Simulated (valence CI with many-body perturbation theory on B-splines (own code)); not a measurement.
# Level structure of Sg²⁴⁺

Level of theory: configuration interaction combined with many-body perturbation theory (CI+MBPT): four valence electrons over a frozen Dirac-Fock core [Xe] 4f14 5d10, a basis of 7 s, 7 p, 7 d, 7 f, 4 g, 2 h functions for each j, with the one-electron correlation potential Σ1 (screened to all orders), the two-electron term Σ2, the three-electron term Σ3, Breit, model QED; selected single and double excitations, second order for the rest, scaled by the run's own slope (own B-spline code, finite nucleus).

No measured levels were compared; by estimate terms of the open shell hold to a few per cent of their energy, and close levels can change places; configurations with another count of f electrons can be misplaced by thousands of cm⁻¹. The start configuration was taken from a lighter ion of the sequence.

Levels 46 to 90 of 198, with energies above the lowest level, (5f5/2^2 6s^2) J=4. "Leading %" is the weight of the configuration and term that name the level; weights of strongly mixed levels are sums over their largest components and can fall short. In the jj column 3d3/2^4 stands for four electrons in 3d with j = 3/2. Lifetimes count E1, E2, E3, M1 and M2 decay at the calculated energies, and are blank where another channel may lead or the interval is too uncertain; long ones can be off by a factor of two.

```
No.  Configuration  Term  J  E (cm⁻¹)  Leading %                Leading jj  Lifetime
 46         5f3 6s   3H°  4    135030         44   5f5/2^2 5f7/2 6s (83 %)   3.24 μs
 47         5f3 6s   3I°  6    136400         44   5f5/2 5f7/2^2 6s (86 %)    175 μs
 48            5f4    3F  2    139380         35            5f5/2^4 (95 %)   2.14 μs
 49         5f3 6s   3H°  5    139950         42   5f5/2 5f7/2^2 6s (90 %)   13.2 μs
 50         5f3 6s   5F°  4    142020         33   5f5/2 5f7/2^2 6s (86 %)   7.67 μs
 51         5f3 6s   5I°  8    142160         45   5f5/2 5f7/2^2 6s (56 %)    823 μs
 52         5f3 6s   3H°  6    146980         51   5f5/2 5f7/2^2 6s (89 %)   20.6 μs
 53         5f3 6s   3D°  2    147840         33   5f5/2 5f7/2^2 6s (80 %)   4.17 μs
 54         5f3 6s   3D°  3    148210         34   5f5/2 5f7/2^2 6s (92 %)   3.46 μs
 55         5f3 6s   5D°  4    149520         50   5f5/2 5f7/2^2 6s (65 %)   9.26 μs
 56            5f4    5I  5    151980         77      5f5/2^3 5f7/2 (92 %)    104 μs
 57         5f3 6s   3G°  4    152640         31   5f5/2 5f7/2^2 6s (76 %)   8.27 μs
 58         5f3 6s   1H°  5    153020         37   5f5/2 5f7/2^2 6s (89 %)   6.87 μs
 59         5f3 6s   3I°  7    153660         49   5f5/2 5f7/2^2 6s (92 %)    256 μs
 60         5f3 6s   3S°  1    154410         37   5f5/2 5f7/2^2 6s (95 %)   3.19 μs
 61         5f3 6s   3P°  0    156890         68   5f5/2 5f7/2^2 6s (99 %)   5.39 μs
 62         5f3 6s   3F°  3    157930         45   5f5/2 5f7/2^2 6s (95 %)   5.02 μs
 63         5f3 6s   5G°  6    158000         34   5f5/2 5f7/2^2 6s (89 %)   2.87 μs
 64         5f3 6s   1H°  5    158720         32   5f5/2 5f7/2^2 6s (69 %)   3.69 μs
 65        5f2 6s2    1S  0    158790         78       5f7/2^2 6s^2 (92 %)   53.3 μs
 66         5f3 6s   1D°  2    163200         39   5f5/2 5f7/2^2 6s (90 %)   1.85 μs
 67            5f4    5I  4    164510         28      5f5/2^3 5f7/2 (84 %)   6.15 μs
 68         5f3 6s   3D°  1    164520         29   5f5/2 5f7/2^2 6s (95 %)   2.42 μs
 69         5f3 6s   3I°  7    164770         85   5f5/2 5f7/2^2 6s (98 %)   2.73 μs
 70         5f3 6s   3G°  4    164940         35   5f5/2 5f7/2^2 6s (91 %)   3.63 μs
 71            5f4    5F  1    166260         65      5f5/2^3 5f7/2 (96 %)   5.67 μs
 72            5f4    5I  6    166860         48      5f5/2^3 5f7/2 (78 %)   45.4 μs
 73         5f3 6s   3L°  9    167160        100  5f5/2 5f7/2^2 6s (100 %)   1.36 ms
 74         5f3 6s   3D°  2    167270         36   5f5/2 5f7/2^2 6s (95 %)   1.34 μs
 75         5f3 6s   3D°  3    169080         43   5f5/2^2 5f7/2 6s (55 %)   1.49 μs
 76         5f3 6s   3G°  5    170660         39   5f5/2 5f7/2^2 6s (95 %)   3.91 μs
 77            5f4    3K  7    172110         37      5f5/2^3 5f7/2 (88 %)   28.2 μs
 78            5f4    3G  3    172220         38      5f5/2^3 5f7/2 (96 %)   4.80 μs
 79         5f3 6s   1I°  6    172380         62   5f5/2 5f7/2^2 6s (91 %)   5.40 μs
 80            5f4    5G  2    173020         44      5f5/2^3 5f7/2 (95 %)   2.53 μs
 81         5f3 6s   3L°  8    174490         45   5f5/2 5f7/2^2 6s (83 %)    835 μs
 82            5f4    5G  3    174890         45      5f5/2^3 5f7/2 (97 %)   2.71 μs
 83         5f3 6s   3F°  3    175070         43   5f5/2 5f7/2^2 6s (86 %)   2.90 μs
 84         5f3 6s   3D°  1    175390         76   5f5/2 5f7/2^2 6s (88 %)    926 ns
 85            5f4    3M  8    175430         28      5f5/2^3 5f7/2 (94 %)   14.6 μs
 86            5f4    3P  0    176920         52            5f5/2^4 (90 %)   6.67 μs
 87         5f3 6s   3F°  2    178530         44   5f5/2 5f7/2^2 6s (90 %)   1.04 μs
 88            5f4    3P  2    179240         30      5f5/2^3 5f7/2 (88 %)   9.40 μs
 89         5f3 6s   3G°  5    183110         73         5f7/2^3 6s (47 %)   1.52 μs
 90         5f3 6s   3K°  8    185100         44         5f7/2^3 6s (61 %)    385 μs
```

Where two levels of one J and parity lie close, their mixing, g and order are uncertain.

Time and hardware: the calculation behind this took 4.5 min (wall time) on one thread of Intel Xeon at 2.3 GHz. The host was shared with other jobs, which can slow a run.
